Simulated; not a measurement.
Q: The mean radii <r> (bohr) of the occupied orbitals of an atom or ion are listed with their occupations. Calculated with a radial shooting solver on a logarithmic mesh with Libxc functionals: Dirac Kohn-Sham, relativistic LDA (MacDonald-Vosko exchange, VWN5 correlation), spin-unpolarised, spherical densities, finite nucleus; Fermi nuclear charge, rms radius of each element as measured or else 0.836 A^(1/3) + 0.57 fm.

| orbital | occ. | <r> |
|---|---|---|
| 1s1/2 | 2 | 0.01373 |
| 2s1/2 | 2 | 0.05681 |
| 2p1/2 | 2 | 0.04599 |
| 2p3/2 | 4 | 0.05615 |
| 3s1/2 | 2 | 0.1477 |
| 3p1/2 | 2 | 0.1386 |
| 3p3/2 | 4 | 0.1568 |
| 3d3/2 | 4 | 0.1351 |
| 3d5/2 | 6 | 0.1405 |
| 4s1/2 | 2 | 0.3195 |
| 4p1/2 | 2 | 0.3172 |
| 4p3/2 | 4 | 0.3525 |
| 4d3/2 | 4 | 0.3476 |
| 4d5/2 | 6 | 0.3580 |
| 4f5/2 | 6 | 0.3427 |
| 4f7/2 | 8 | 0.3476 |
| 5s1/2 | 2 | 0.6283 |
| 5p1/2 | 2 | 0.6430 |
| 5p3/2 | 2 | 0.6975 |

Name the element and its charge. Open shells, if any, fill j = l - 1/2 first.

A: Z = 92, uranium, charge +26: U26+ in [Kr] 4d10 4f14 5s2 5p4. The 1s radius gives Z: for a bare nucleus <r> = (2 gamma + 1)/(2Z) with gamma = sqrt(1 - (Z/c)^2), 0.01349 bohr for Z = 92, and screening makes it slightly larger (0.01373 here). The occupations add up to 66, and the charge is Z minus that.

The run behind this needed 0.14 s of wall time on one thread (processor not recorded).
